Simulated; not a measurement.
The gradient vanishes at this geometry of SiF(CH3).

```xyz
6

Si     1.1212     0.0000    -0.9203
F      2.1001     0.0000     0.3985
C     -0.5550     0.0000    -0.0234
H     -1.4062     0.0000    -0.7196
H     -0.6301    -0.8853     0.6324
H     -0.6301     0.8853     0.6324
```
Charge 0, spin multiplicity 1.

Is this stationary point a minimum or a saddle point for PBE/def2-TZVP, restricted? Give the evidence from the Hessian.

Minimum. Vibrational wavenumbers (cm⁻¹): 69, 266, 505, 636, 706, 795, 1189, 1372, 1383, 2940, 3014, 3052.
